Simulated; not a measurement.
Input file:

```yaml
crystal:
  periodic: [false, false, false]
  atoms:
    - { symbol: Si, position_ang: [-0.536646, 0.927343, -0.824552] }
    - { symbol: Cl, position_ang: [1.557073, 0.892823, -1.21794] }
    - { symbol: F, position_ang: [-1.609243, 0.389035, -1.918221] }
    - { symbol: F, position_ang: [-0.992984, 0.998918, 0.750877] }
    - { symbol: H, position_ang: [-0.670666, 2.374963, -1.114464] }
    - { symbol: H, position_ang: [0.278804, -1.134934, 0.437819] }
    - { symbol: "N", position_ang: [-0.308632, -1.038255, -0.410286] }
    - { symbol: H, position_ang: [1.872177, -0.06533, 1.660266] }
    - { symbol: O, position_ang: [1.082572, -0.520405, 1.985744] }
    - { symbol: H, position_ang: [-1.21664, -1.463401, -0.226174] }
    - { symbol: H, position_ang: [0.123417, -1.546237, -1.179567] }
    - { symbol: H, position_ang: [0.420771, 0.18558, 2.056497] }
basis:
  gaussian: { orbitals: "6-31G*" }
hamiltonian:
  xc: pbe0
neb:
  order_check: false
  images: 3
  f_tol: 0.03
  max_iterations: 60
  climbing: false
  final_atoms:
    - { symbol: Si, position_ang: [-1.32059864, 0.72484385, -0.81655142] }
    - { symbol: Cl, position_ang: [2.84999917, 0.20567604, -0.44191736] }
    - { symbol: F, position_ang: [-2.3455491, 0.64365865, -2.03976466] }
    - { symbol: F, position_ang: [-2.2143278, 1.03549597, 0.47150176] }
    - { symbol: H, position_ang: [-0.33588861, 1.79421434, -1.03914709] }
    - { symbol: H, position_ang: [0.35368317, -0.68539311, 1.17025271] }
    - { symbol: "N", position_ang: [-0.49367242, -0.75919573, -0.5280531] }
    - { symbol: H, position_ang: [2.17468528, -0.10930162, 0.68500744] }
    - { symbol: O, position_ang: [1.10915856, -0.55599501, 1.79297525] }
    - { symbol: H, position_ang: [-1.02250799, -1.62423179, -0.57943109] }
    - { symbol: H, position_ang: [0.38528629, -0.85697744, -1.03389485] }
    - { symbol: H, position_ang: [0.8597351, 0.18730585, 2.35902142] }
  initial_path:
    images:
      - { positions_ang: [[-0.536646, 0.927343, -0.824552], [1.557073, 0.892823, -1.21794], [-1.609243, 0.389035, -1.918221], [-0.992984, 0.998918, 0.750877], [-0.670666, 2.374963, -1.114464], [0.278804, -1.134934, 0.437819], [-0.308632, -1.038255, -0.410286], [1.872177, -0.06533, 1.660266], [1.082572, -0.520405, 1.985744], [-1.21664, -1.463401, -0.226174], [0.123417, -1.546237, -1.179567], [0.420771, 0.18558, 2.056497]] }
      - { positions_ang: [[-0.66031084, 0.93360369, -0.9080869], [1.60412309, 1.04761265, -0.87979446], [-0.97566318, 0.52185759, -2.20592791], [-1.67735051, 0.81960943, -0.2354216], [-0.78404996, 2.28217258, -0.70803923], [0.36387931, -1.03957559, 0.67416563], [-0.44741975, -0.96211602, -0.17346525], [1.88809716, -0.01767682, 1.19723271], [1.30582712, -0.67723257, 1.78551148], [-1.34086319, -1.26995475, 0.14885564], [-0.15161287, -1.57329771, -0.90707231], [0.87534663, -0.06490248, 2.21204121]] }
      - { positions_ang: [[-0.78397568, 0.93986437, -0.9916218], [1.65117317, 1.20240231, -0.54164893], [-0.34208337, 0.65468019, -2.49363483], [-2.36171702, 0.64030085, -1.2217202], [-0.89743392, 2.18938216, -0.30161446], [0.44895462, -0.94421718, 0.91051227], [-0.58620749, -0.88597704, 0.0633555], [1.90401732, 0.02997636, 0.73419943], [1.52908224, -0.83406014, 1.58527895], [-1.46508637, -1.07650849, 0.52388529], [-0.42664275, -1.60035842, -0.63457763], [1.32992225, -0.31538496, 2.36758541]] }
      - { positions_ang: [[-1.05228716, 0.83235411, -0.90408661], [2.25058617, 0.70403917, -0.49178315], [-1.34381623, 0.64916942, -2.26669974], [-2.28802241, 0.83789841, -0.37510922], [-0.61666127, 1.99179825, -0.67038078], [0.40131889, -0.81480515, 1.04038249], [-0.53993996, -0.82258639, -0.2323488], [2.0393513, -0.03966263, 0.70960343], [1.3191204, -0.69502757, 1.6891271], [-1.24379718, -1.35037014, -0.0277729], [-0.02067823, -1.22866793, -0.83423624], [1.09482867, -0.06403956, 2.36330342]] }
      - { positions_ang: [[-1.32059864, 0.72484385, -0.81655142], [2.84999917, 0.20567604, -0.44191736], [-2.3455491, 0.64365865, -2.03976466], [-2.2143278, 1.03549597, 0.47150176], [-0.33588861, 1.79421434, -1.03914709], [0.35368317, -0.68539311, 1.17025271], [-0.49367242, -0.75919573, -0.5280531], [2.17468528, -0.10930162, 0.68500744], [1.10915856, -0.55599501, 1.79297525], [-1.02250799, -1.62423179, -0.57943109], [0.38528629, -0.85697744, -1.03389485], [0.8597351, 0.18730585, 2.35902142]] }
```

Command:

```bash
$ dft run input.yaml --threads 2 --pin off --max-ram 3072MiB --backend cpu --events-out ev --progress --plain --runs-dir out
```

Hardware: 2 threads of AMD EPYC 7R13 Processor (Zen 3) (shared host).

Task: Roughly how long does this run take, and how much memory?

Result: 2.2 min, with a peak of 0.29 GiB, for 16 band iterations.
